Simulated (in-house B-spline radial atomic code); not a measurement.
Whole-atom quantities along the 33-electron series, configuration [Ar] 3d10 4s2 4p3. Breit and QED terms are first order and not part of the total energy; the density at the nucleus is averaged over the nuclear charge. Computed with an all-electron radial atomic-structure program (B-spline basis): Dirac-Hartree-Fock, average of the configuration, finite nuclei.

| ion | Z | E/Z² (Eh) | Σ<r²> (bohr²) | n(0)/Z³ (bohr⁻³) | Lamb diamagnetic shielding (ppm) | repulsion over attraction | Breit energy (eV) | self-energy (eV) | vacuum polarisation (eV) | Dirac less non-relativistic energy (Eh) |
| --- | --- | --- | --- | --- | --- | --- | --- | --- | --- | --- |
| Ac56+ | 89 | -2.9376 | 1.0206 | 6.095 | 11060.6 | 0.067684 | 839.91 | 799.94 | -180.37 | -2017.36 |
| Th57+ | 90 | -2.9502 | 0.98964 | 6.3274 | 11259.2 | 0.066766 | 873.39 | 838.63 | -191.95 | -2125.87 |
| Pa58+ | 91 | ? | ? | ? | ? | ? | ? | ? | ? | ? |
| U59+ | 92 | -2.9759 | 0.93131 | 6.9285 | 11668.2 | 0.064962 | 943.58 | 921.34 | -217.6 | -2358.55 |
| Np60+ | 93 | -2.989 | 0.90384 | 7.3646 | 11879.7 | 0.064071 | 980.41 | 965.61 | -232.01 | -2483.61 |
| Pu61+ | 94 | -3.002 | 0.87745 | 7.6276 | 12093.5 | 0.063201 | 1018.24 | 1011.88 | -246.76 | -2613.01 |
| Am62+ | 95 | ? | ? | ? | ? | ? | ? | ? | ? | ? |
| Cm63+ | 96 | ? | ? | ? | ? | ? | ? | ? | ? | ? |
| Bk64+ | 97 | -3.0424 | 0.80409 | 8.9796 | 12766.5 | 0.06063 | 1139.32 | 1163.86 | -298.56 | -3040.45 |
| Cf65+ | 98 | -3.0561 | 0.78143 | 9.4384 | 13000.3 | 0.059794 | 1182.2 | 1219.12 | -318.01 | -3195.61 |
| Es66+ | 99 | -3.0701 | 0.75958 | 9.9502 | 13239.7 | 0.058965 | 1226.45 | 1276.88 | -338.87 | -3357.92 |

Q: Fill in the row of Pa58+.

A: E/Z² (Eh): -2.9631; Σ<r²> (bohr²): 0.95987; n(0)/Z³ (bohr⁻³): 6.6971; Lamb diamagnetic shielding (ppm): 11462.5; repulsion over attraction: 0.065854; Breit energy (eV): 908; self-energy (eV): 879.09; vacuum polarisation (eV): -204.59; Dirac less non-relativistic energy (Eh): -2240.11.

Q: Fill in the row of Am62+.

A: E/Z² (Eh): -3.0153; Σ<r²> (bohr²): 0.85206; n(0)/Z³ (bohr⁻³): 8.017; Lamb diamagnetic shielding (ppm): 12312.7; repulsion over attraction: 0.062337; Breit energy (eV): 1057.33; self-energy (eV): 1060.3; vacuum polarisation (eV): -262.81; Dirac less non-relativistic energy (Eh): -2749.

Q: Fill in the row of Cm63+.

A: E/Z² (Eh): -3.0288; Σ<r²> (bohr²): 0.82762; n(0)/Z³ (bohr⁻³): 8.5216; Lamb diamagnetic shielding (ppm): 12537.5; repulsion over attraction: 0.061477; Breit energy (eV): 1097.72; self-energy (eV): 1110.95; vacuum polarisation (eV): -280.23; Dirac less non-relativistic energy (Eh): -2891.77.

Q: With what power of Z does the column «Dirac less non-relativistic energy (Eh)» change over this range?

A: A fit of the logarithm of its size against log Z from Z = 89 to 99 has slope 4.78. An unscreened hydrogenic electron would give 4 at low Z; screening and relativity both raise the apparent power.

Cost: 22 timed runs behind this needed 0.04 to 1 s of wall time each (median 0.27 s), on one thread (processor not recorded).
